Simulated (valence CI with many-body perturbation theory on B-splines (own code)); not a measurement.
Energy levels of Pa LXXIX

Calculated by configuration interaction combined with many-body perturbation theory (CI+MBPT): three valence electrons over a frozen Dirac-Fock core [Ne], a basis of 11 s, 11 p, 10 d, 8 f, 5 g, 2 h functions for each j, with the one-electron correlation potential Σ1 (screened to all orders), the two-electron term Σ2, the three-electron term Σ3, Breit, model QED; selected single and double excitations, second order for the rest, scaled by the run's own slope (own B-spline code, finite nucleus).

No measured spectrum was set against this ion. As an estimate, large intervals hold to a few tenths of a per cent, small ones and those within an open d or f shell to about a per cent.

Levels 46 to 90 of 156, with energies above the lowest level, (3s^2 3p1/2) J=1/2. "Leading %" is the weight of the configuration and term that name the level; weights of strongly mixed levels are sums over their largest components and can fall short. In the jj column 3d3/2^4 stands for four electrons in 3d with j = 3/2. Lifetimes count E1, E2, E3, M1 and M2 decay at the calculated energies, and are blank where another channel may lead or the interval is too uncertain; long ones can be off by a factor of two.

| No. | Configuration | Term | J | E (eV) | Leading % | Second component | Lifetime | Leading jj |
| --- | --- | --- | --- | --- | --- | --- | --- | --- |
| 46 | 3s3p3d | ²P° | 3/2 | 2768.1 | 73 | 10 % 3s3p3d ⁴P° | 53.9 fs | 3s 3p3/2 3d5/2 (99 %) |
| 47 | 3s3p3d | ²D° | 5/2 | 2770.4 | 61 | 22 % 3s3p3d ²F° | 56.0 fs | 3s 3p3/2 3d5/2 (98 %) |
| 48 | 3p²3d | ²P | 1/2 | 2773.3 | 28 | 28 % 3p²3d ⁴P | 64.5 fs | 3p1/2 3p3/2 3d3/2 (79 %) |
| 49 | 3s3d² | ⁴F | 3/2 | 2796.2 | 49 | 16 % 3p²3d ²D | 33.2 fs | 3s 3d3/2^2 (60 %) |
| 50 | 3s3d² | ⁴F | 5/2 | 2815.5 | 31 | 19 % 3s3d² ²D | 28.1 fs | 3s 3d3/2^2 (68 %) |
| 51 | 3s3d² | ⁴P | 1/2 | 2839.5 | 44 | 27 % 3s3d² ²S | 28.7 fs | 3s 3d3/2^2 (78 %) |
| 52 | 3p²3d | ⁴D | 7/2 | 2941.8 | 48 | 30 % 3p²3d ⁴F | 92.7 fs | 3p1/2 3p3/2 3d5/2 (96 %) |
| 53 | 3p²3d | ²G | 9/2 | 2949.2 | 57 | 30 % 3p²3d ⁴F | 204 fs | 3p1/2 3p3/2 3d5/2 (86 %) |
| 54 | 3p²3d | ²P | 3/2 | 2956.5 | 51 | 20 % 3p²3d ⁴P | 107 fs | 3p1/2 3p3/2 3d5/2 (93 %) |
| 55 | 3p²3d | ²D | 5/2 | 2960.4 | 46 | 17 % 3p²3d ²F | 142 fs | 3p1/2 3p3/2 3d5/2 (86 %) |
| 56 | 3p²3d | ²F | 7/2 | 2972.9 | 39 | 25 % 3s3d² ⁴F | 186 fs | 3p1/2 3p3/2 3d5/2 (62 %) |
| 57 | 3p²3d | ⁴P | 5/2 | 2978.5 | 44 | 26 % 3p²3d ²F | 85.0 fs | 3p1/2 3p3/2 3d5/2 (93 %) |
| 58 | 3p²3d | ²P | 1/2 | 2990.8 | 40 | 33 % 3p²3d ²S | 228 fs | 3p1/2 3p3/2 3d5/2 (78 %) |
| 59 | 3p3d² | ⁴G° | 5/2 | 2991.3 | 51 | 37 % 3p3d² ²F° | 302 fs | 3p1/2 3d3/2^2 (100 %) |
| 60 | 3p²3d | ²D | 3/2 | 2997.2 | 55 | 14 % 3p²3d ⁴D | 92.4 fs | 3p1/2 3p3/2 3d5/2 (88 %) |
| 61 | 3s3d² | ⁴F | 5/2 | 2999.4 | 55 | 21 % 3s3d² ⁴P | 79.1 fs | 3s 3d3/2 3d5/2 (98 %) |
| 62 | 3s3d² | ⁴F | 7/2 | 3004.7 | 57 | 20 % 3p²3d ²F | 60.8 fs | 3s 3d3/2 3d5/2 (69 %) |
| 63 | 3s3d² | ⁴P | 3/2 | 3008.5 | 80 | 10 % 3s3d² ²D | 83.2 fs | 3s 3d3/2 3d5/2 (99 %) |
| 64 | 3s3d² | ²G | 9/2 | 3023.7 | 61 | 26 % 3s3d² ⁴F | 54.4 fs | 3s 3d3/2 3d5/2 (86 %) |
| 65 | 3s3d² | ²G | 7/2 | 3032.4 | 65 | 22 % 3s3d² ²F | 62.2 fs | 3s 3d3/2 3d5/2 (89 %) |
| 66 | 3s3d² | ²F | 5/2 | 3032.7 | 44 | 27 % 3s3d² ⁴P | 46.7 fs | 3s 3d3/2 3d5/2 (80 %) |
| 67 | 3s3d² | ²P | 3/2 | 3042.0 | 37 | 24 % 3s3d² ²D | 46.6 fs | 3s 3d3/2 3d5/2 (80 %) |
| 68 | 3p3d² | ²P° | 1/2 | 3049.6 | 48 | 37 % 3p3d² ⁴D° | 87.8 fs | 3p1/2 3d3/2^2 (99 %) |
| 69 | 3p3d² | ²D° | 3/2 | 3050.0 | 42 | 33 % 3p3d² ⁴F° | 45.6 fs | 3p1/2 3d3/2^2 (99 %) |
| 70 | 3s3d² | ²P | 1/2 | 3053.4 | 51 | 25 % 3s3d² ⁴P | 42.6 fs | 3s 3d3/2 3d5/2 (76 %) |
| 71 | 3s3d² | ⁴F | 9/2 | 3208.4 | 72 | 28 % 3s3d² ²G | 577 fs | 3s 3d5/2^2 (99 %) |
| 72 | 3p3d² | ⁴G° | 7/2 | 3217.6 | 54 | 16 % 3p3d² ²G° | 1.23 ps | 3p1/2 3d3/2 3d5/2 (100 %) |
| 73 | 3p3d² | ²D° | 5/2 | 3221.7 | 24 | 23 % 3p3d² ⁴F° | 724 fs | 3p1/2 3d3/2 3d5/2 (100 %) |
| 74 | 3s3d² | ²D | 5/2 | 3228.5 | 50 | 41 % 3s3d² ⁴P | 499 fs | 3s 3d5/2^2 (99 %) |
| 75 | 3p3d² | ⁴D° | 3/2 | 3230.5 | 41 | 19 % 3p3d² ²D° | 912 fs | 3p1/2 3d3/2 3d5/2 (100 %) |
| 76 | 3p3d² | ⁴P° | 1/2 | 3234.8 | 50 | 28 % 3p3d² ⁴D° | 1.03 ps | 3p1/2 3d3/2 3d5/2 (100 %) |
| 77 | 3p3d² | ²H° | 9/2 | 3236.7 | 55 | 31 % 3p3d² ²G° | 1.35 ps | 3p1/2 3d3/2 3d5/2 (100 %) |
| 78 | 3s3d² | ²F | 7/2 | 3239.0 | 64 | 20 % 3s3d² ²G | 444 fs | 3s 3d5/2^2 (97 %) |
| 79 | 3s3d² | ²P | 3/2 | 3246.6 | 46 | 42 % 3s3d² ²D | 396 fs | 3s 3d5/2^2 (97 %) |
| 80 | 3p3d² | ⁴D° | 5/2 | 3269.4 | 28 | 16 % 3p3d² ⁴F° | 68.6 fs | 3p1/2 3d3/2 3d5/2 (100 %) |
| 81 | 3s3d² | ²S | 1/2 | 3270.8 | 64 | 20 % 3s3d² ⁴P | 398 fs | 3s 3d5/2^2 (98 %) |
| 82 | 3p3d² | ²F° | 7/2 | 3276.4 | 49 | 29 % 3p3d² ²G° | 73.4 fs | 3p1/2 3d3/2 3d5/2 (99 %) |
| 83 | 3p3d² | ²P° | 3/2 | 3283.7 | 33 | 24 % 3p3d² ⁴D° | 63.8 fs | 3p1/2 3d3/2 3d5/2 (99 %) |
| 84 | 3p3d² | ⁴D° | 7/2 | 3457.4 | 40 | 28 % 3p3d² ²F° | 646 fs | 3p1/2 3d5/2^2 (100 %) |
| 85 | 3p3d² | ²G° | 9/2 | 3464.8 | 35 | 26 % 3p3d² ⁴G° | 795 fs | 3p1/2 3d5/2^2 (100 %) |
| 86 | 3p3d² | ²P° | 3/2 | 3472.8 | 30 | 24 % 3p3d² ²D° | 585 fs | 3p1/2 3d5/2^2 (100 %) |
| 87 | 3p3d² | ²F° | 5/2 | 3477.0 | 39 | 28 % 3p3d² ²D° | 652 fs | 3p1/2 3d5/2^2 (100 %) |
| 88 | 3p³ | ²P° | 3/2 | 3501.6 | 50 | 28 % 3p³ ²D° | 24.6 fs | 3p3/2^3 (99 %) |
| 89 | 3p3d² | ²P° | 1/2 | 3510.4 | 70 | 21 % 3p3d² ⁴D° | 506 fs | 3p1/2 3d5/2^2 (99 %) |
| 90 | 3p²3d | ²D | 3/2 | 3753.1 | 31 | 26 % 3p²3d ⁴P | 26.5 fs | 3p3/2^2 3d3/2 (100 %) |

Run time: the calculation behind this took 64 s of wall time on one thread of Arm Neoverse V1. The host was shared with other jobs, which can slow a run.
